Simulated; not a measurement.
Consider the substitution at a C–Al bond: `[CH3][Al]([CH3])[CH2]S` + `N=CCO` → `COCC=N` + `[CH3][AlH][CH2]S`.

Gas-phase electronic energies from the program, PBE0-D4/def2-TZVP geometries. CCSD(T)/CBS is the MP2 limit (def2-TZVPP, def2-QZVPP) plus CCSD(T) − MP2 in def2-TZVPP, frozen cores. DFT in def2-TZVPP. Each species was taken in one conformer, which may not be the lowest. Close contacts that the SMILES don't draw, and that count in the energies: S···Al 2.52 Å in `[CH3][Al]([CH3])[CH2]S`; S···Al 2.50 Å in `[CH3][AlH][CH2]S`.

```tsv
level	ΔE (kcal/mol)
PBE	24.6
MP2/CBS(def2)	26.4
```

Problem. What does CCSD(T)/CBS give? (Best estimate.)

Solution. Computed: +24.6 kcal/mol. The listed levels differ from it by 0.0, 1.8 kcal/mol.

Largest T1 diagnostic among the species: 0.012.

In def2-TZVPP, CCSD(T) changes the Hartree–Fock value by +3.8 kcal/mol (the triples alone add +0.3 kcal/mol) and MP2 changes it by +5.7 kcal/mol.

CCSD(T)/CBS has its own doubt, a few kJ/mol and more with outer-core shells, so smaller differences from it don't rank the levels.

Wall times of runs on species here (9 to 14 atoms): PBE0-D4/def2-TZVPP single point (4 runs), 2.4 to 5 s each; CCSD(T)/def2-TZVPP single point (4 runs), 70 s to 14 min each. They ran on 2 to 4 threads of Arm Neoverse V1 or Arm Neoverse V2. The hosts were shared, and the program was a development build.
